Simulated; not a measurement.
The numbers below are computed, except where a source is named.
Problem. Coulomb parameter of the 4d shell of the technetium ion Tc2+ in the model configuration [Kr] 4d4 5s1, as a second difference U = [E(n + 0.5) + E(n - 0.5) - 2 E(n)] / (0.5)^2 with all orbitals relaxed. "Bare": the charge of the atom changes with n. "Screened": the 5s shell takes up the change at fixed total charge, which measures U(4d,4d) + U(5s,5s) - 2 U(4d,5s). Code: a radial shooting solver on a logarithmic mesh with Libxc functionals. Model: scalar-relativistic Kohn-Sham, BLYP, spin-unpolarised, spherical densities, point nucleus. Estimate both.

Solution. U(bare) = 12.350 eV, U(screened by 5s) = 1.773 eV, against the Slater integral F0(4d,4d) = 15.782 eV with frozen orbitals.

Time and hardware: 5 timed runs behind this needed 0.09 s of wall time each, on one thread (processor not recorded).
